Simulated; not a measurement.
Consider the cleavage of the Si–Sn bond: `O[SiH2][SnH2][Cl]` + `OCO` → `OCO[SiH2]O` + `[Cl][SnH3]`.

Isolated molecules relaxed with PBE0-D4/def2-TZVP; ΔE leaves out vibrations. CCSD(T)/CBS is the MP2 limit (def2-TZVPP, def2-QZVPP) plus CCSD(T) − MP2 in def2-TZVPP, frozen cores. This one scheme is used for every species. Functionals use def2-TZVPP. def2 core potentials past Kr. For Sn outer-core shells are correlated without core-valence functions, which leaves a few kJ/mol of doubt a bond. Each species was taken in one conformer, which may not be the lowest.

`O[SiH2][SnH2][Cl]`:

Z-matrix (Å, degrees):
```
Si
Sn 1 2.578
O 1 1.640 2 104.8
H 1 1.487 2 109.2 3 120.8
H 1 1.483 2 111.9 3 -118.4
Cl 2 2.375 1 95.9 3 -15.4
H 2 1.706 1 119.4 3 94.7
H 2 1.706 1 119.7 3 -125.8
H 3 0.964 1 116.0 2 19.1
```

`OCO`:

Z-matrix (Å, degrees):
```
C
O 1 1.397
O 1 1.396 2 112.9
H 1 1.095 2 105.2 3 -122.5
H 1 1.095 2 112.0 3 118.6
H 2 0.962 1 107.9 3 -61.7
H 3 0.962 1 107.9 2 -61.7
```

`OCO[SiH2]O`:

Cartesian coordinates in Å:
```
O -0.634 -0.760 -1.424
C -0.577 -1.243 -0.111
O -0.563 -0.213 0.831
Si 0.664 0.893 0.866
O 0.597 1.979 -0.358
H -1.491 -0.340 -1.550
H -1.439 -1.877 0.121
H 0.342 -1.837 -0.059
H 1.940 0.126 0.812
H 0.501 1.661 2.113
H 0.660 1.610 -1.241
```

`[Cl][SnH3]`:

Z-matrix (Å, degrees):
```
Sn
Cl 1 2.334
H 1 1.700 2 106.1
H 1 1.700 2 106.1 3 -120.0
H 1 1.700 2 106.1 3 120.0
```

Q: Is it downhill or uphill in electronic energy at CCSD(T)/CBS, and by how much? (Estimate.)

A: the program gave: Downhill: ΔE = -80.6 kJ/mol.

Q: What do these levels give: PBE0-D4, ωB97X-V, ωB97M-V, r2SCAN, HF/def2-TZVPP, MP2/def2-TZVPP, SCS-MP2/def2-TZVPP, MP2/def2-QZVPP, SCS-MP2/def2-QZVPP, HF/CBS(def2), MP2/CBS(def2), CCSD/CBS(def2)? (Estimate.)

A: Computed: PBE0-D4 -69.5, ωB97X-V -86.4, ωB97M-V -87.1, r2SCAN -80.2, HF/def2-TZVPP -108.5, MP2/def2-TZVPP -89.4, SCS-MP2/def2-TZVPP -94.1, MP2/def2-QZVPP -84.7, SCS-MP2/def2-QZVPP -89.9, HF/CBS(def2) -109.9, MP2/CBS(def2) -80.5, CCSD/CBS(def2) -83.1 kJ/mol.

Largest T1 diagnostic among the species: 0.012.

From PBE to PBE0 (25 % exact exchange), in def2-TZVPP and without D4, ΔE moves by −8.4 kJ/mol. In def2-TZVPP, CCSD(T) changes the Hartree–Fock value by +19.1 kJ/mol (the triples alone add +2.4 kJ/mol) and MP2 changes it by +19.2 kJ/mol.

Wall-clock times of runs on species here (5 to 11 atoms): PBE0-D4/def2-TZVPP single point (4 runs), 1 to 4.1 s each on 2 to 4 threads; CCSD(T)/def2-QZVPP single point, 3.1 s on one NVIDIA H100 GPU, with 2 threads; wB97X-V/def2-TZVPP single point (4 runs), 2.7 to 9.5 s each on 2 to 4 threads; PBE0-D4/def2-TZVP vibrational analysis, 15 s on 2 threads; MP2/def2-QZVPP single point (3 runs), 4.4 to 29 s each on 2 to 4 threads; CCSD(T)/def2-TZVPP single point (4 runs), 5.5 s to 3.3 min each on 2 to 4 threads. They ran on AMD EPYC 7R13 or Arm Neoverse V1 (where recorded). Some hosts and some GPUs were shared with other jobs. The program was a development build.
